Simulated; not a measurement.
Start from `C#[C][Hf]([F])([F])[F]` and change one atom or group to get `O=C=[N][Hf]([F])([F])[F]`.

PBE0-D4/def2-TZVP geometries, multiplicity 1. Each molecule was computed in one conformer, which needn't be the lowest.

Elements past krypton have def2 core potentials.

```csv
property,`C#[C][Hf]([F])([F])[F]`
zero-point energy (PBE0-D4/def2-TZVP) / kJ/mol,63.3
HOMO–LUMO gap (PBE0/def2-TZVPP) / eV,7.06
size of the dipole moment (PBE/def2-TZVPP) / D,1.41
size of the dipole moment (B3LYP/def2-TZVPP) / D,1.54
HOMO energy (PBE0/def2-TZVPP) / eV,-8.74
HOMO–LUMO gap (ωB97M-V/def2-TZVPP) / eV,11.38
```

Task: What does the change do to each property? (Best estimate.)

Result: The calculation gave: 
| property | `O=C=[N][Hf]([F])([F])[F]` | shift |
| --- | --- | --- |
| zero-point energy (PBE0-D4/def2-TZVP) / kJ/mol | 50.7 | -12.6 |
| HOMO–LUMO gap (PBE0/def2-TZVPP) / eV | 8.12 | 1.06 |
| size of the dipole moment (PBE/def2-TZVPP) / D | 0.39 | -1.02 |
| size of the dipole moment (B3LYP/def2-TZVPP) / D | 0.38 | -1.16 |
| HOMO energy (PBE0/def2-TZVPP) / eV | -9.39 | -0.65 |
| HOMO–LUMO gap (ωB97M-V/def2-TZVPP) / eV | 11.98 | 0.60 |

With PBE0 the HOMO falls by 0.65 eV and the LUMO rises by 0.41 eV, so the gap widens by about 1.06 eV. PBE moves the HOMO by -0.44 eV and ωB97M-V by -0.65 eV. Dipoles are sizes alone; their direction can turn.

B3LYP here is the variant with VWN-RPA as its local correlation; programs differ in this.

Positive LUMOs are unbound, so they and the gaps depend on the basis.

Wall-clock times of runs on species here (7 atoms): PBE0-D4/def2-TZVPP single point (2 runs), 2.7 to 7 s each; B97M-V/def2-TZVPP single point (2 runs), 10 to 15 s each; wB97M-V/def2-TZVPP single point (2 runs), 11 to 23 s each; PBE0-D4/def2-TZVP relaxation (2 runs), 23 to 57 s each; PBE0-D4/def2-TZVP vibrational analysis (2 runs), 1.7 to 4.4 min each. They ran on 4 threads of AMD EPYC or Arm Neoverse V1. The hosts were shared, and the program was a development build.
